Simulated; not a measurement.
Starting geometry of a relaxation: Ga2H4O2 (intended: SMILES [OH][GaH][O][GaH2]), all coordinates scaled by 0.85.

```xyz
8

O     -2.3338    -0.2937     0.2772
Ga    -0.6829    -0.4720     0.6417
O      0.1337     0.9524     0.0931
Ga     1.4203     0.6421    -0.5320
H     -2.5322     0.4871     0.5377
H     -0.2356    -1.5755    -0.0610
H      1.5990    -0.6914    -1.0434
H      2.6314     0.9509     0.0867
```
Charge 0, spin multiplicity 1.

Question: Where does a relaxation with PBE/def2-TZVP, restricted as run take it?

Answer: After 24 energy evaluations the energy has fallen by 581.5 kJ/mol and the intended bonds are there. Against the start: No longer counted as bonds: Ga2–Ga4 (2.65 → 3.27 Å). The end point (Cs): minimum.

Final geometry:
```xyz
8

O     -2.6738    -0.1290     0.7046
Ga    -1.0612    -0.6996     0.1360
O      0.1777     0.6093     0.0865
Ga     1.9132     0.5364    -0.4059
H     -2.6432     0.8222     0.9071
H     -0.8491    -2.1920    -0.2530
H      2.4770    -0.8594    -0.8711
H      2.6592     1.9120    -0.3043
```

Bonds are judged by distance (1.2 times the sum of covalent radii, 1.32 for bridging hydrogen, 1.5 where pieces are held stiffly; atoms across a flat four-ring of two O, N, S or halogen bridges, and doubly bridged s-block atoms, are not joined).
